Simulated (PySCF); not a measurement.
Ligand exchange on a metal centre used in film growth or etching (MOX3, M = Nb). All species are isolated molecules in the gas phase. One relaxed conformer stands for each flexible species; it need not be the lowest.

Method: PBE-D3(BJ)/def2-TZVP // TPSS-D3(BJ)/def2-SVP (PySCF). All candidates: neutral, multiplicity 1. 

- HOMO–LUMO gap: 5.25 eV
- LUMO: -1.31 eV
- HOMO: -6.57 eV

**Question.** Which member has these values?
(A) [Nb(=O)(SH)3]
(B) [Nb(=O)(OCH3)3]
(C) [Nb(=O)(OH)3]
(D) [Nb(=O)(H)3]

**Answer.** B, [Nb(=O)(OCH3)3]. The others give [Nb(=O)(SH)3]: 3.09 eV, -3.39 eV, -6.48 eV; [Nb(=O)(H)3]: 4.04 eV, -3.74 eV, -7.78 eV; [Nb(=O)(OH)3]: 5.83 eV, -1.76 eV, -7.59 eV
